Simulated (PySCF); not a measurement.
**Static response to an electric field**

Compound: C9H18.
Cartesian coordinates in Å at the PBE0-D3(BJ)/def2-SVP level; atoms count from 1:
```xyz
27
C9H18 angstrom
C     -1.7059   -1.6163   -0.1047
C     -1.2257   -0.1747    0.0898
C     -2.0940    0.7478   -0.7712
C     -1.3992    0.2109    1.5613
C      0.2433   -0.0660   -0.3774
C      1.2704   -0.9454    0.3434
C      2.6296   -0.4224   -0.1386
C      2.3891    1.0479   -0.5554
C      0.9010    1.3153   -0.2958
H     -1.1510   -2.3198    0.5342
H     -1.5785   -1.9377   -1.1512
H     -2.7742   -1.7097    0.1478
H     -3.1593    0.6331   -0.5149
H     -1.9791    0.5135   -1.8419
H     -1.8299    1.8063   -0.6270
H     -1.0950    1.2511    1.7526
H     -0.8169   -0.4423    2.2288
H     -2.4570    0.1193    1.8542
H      0.2487   -0.3664   -1.4442
H      1.1738   -0.8020    1.4326
H      1.1381   -2.0197    0.1478
H      3.4042   -0.5187    0.6369
H      2.9807   -1.0118   -0.9999
H      3.0334    1.7517   -0.0075
H      2.6202    1.1858   -1.6231
H      0.4736    2.0438   -1.0005
H      0.7617    1.7278    0.7175
```

Level: PBE0/def2-SVPD (PySCF), static field, nuclei fixed, core orbitals frozen in the response. The polarisability tensor in these axes (au):

```
x   117.75   1.87  -1.92
y     1.87 102.74  -2.08
z    -1.92  -2.08  96.79
```

What are the eigenvalues, a third of the trace, and Δα (Δα² = ½Σ(αi − αj)² over the three pairs)?

Principal values 96.06, 103.02 and 118.20 au; mean 105.76 au = 15.67 Å³ = 17.44 × 10⁻⁴⁰ C²·m²/J; Δα = 19.62 au (19 % of the mean).

What is the dipole moment?

0.04 D at this geometry.

Rayleigh depolarisation ratio (linearly polarised light, static tensor)?

ρ = 3Δα²/(45ᾱ² + 4Δα²) = 1154.4/(503328 + 1539.2) = 0.00229.

Estimate the molar refractivity from the static electronic polarisability.

Lorentz–Lorenz: R = (4π/3)N_A α = 2.5225 cm³/(mol·Å³) × 15.67 Å³ = 39.5 cm³/mol, in the limit of long wavelengths.

Refractivity n − 1 of an ideal gas of it at 298.15 K and 1 atm, from the electronic α?

N = p/kT = 2.4615 × 10¹⁹ cm⁻³, so n − 1 = 2π × N × 15.67 × 10⁻²⁴ cm³ = 2424 × 10⁻⁶ at long wavelengths.

Traceless (Buckingham) quadrupole moment about the centre of nuclear charge: eigenvalues?

-0.70, -0.45, 1.15 D·Å. The electronic extent ⟨r²⟩ about the same centre is 1419 bohr², a root-mean-square distance of 2.35 Å for the 72 electrons.

The structure is a single PBE0-D3(BJ)/def2-SVP conformer in the gas phase; no vibrational or solvent corrections.

The run behind these numbers computed excited states as well. On an Arm Neoverse N1 with one thread, no GPU, on a shared host, this took 8.9 min.
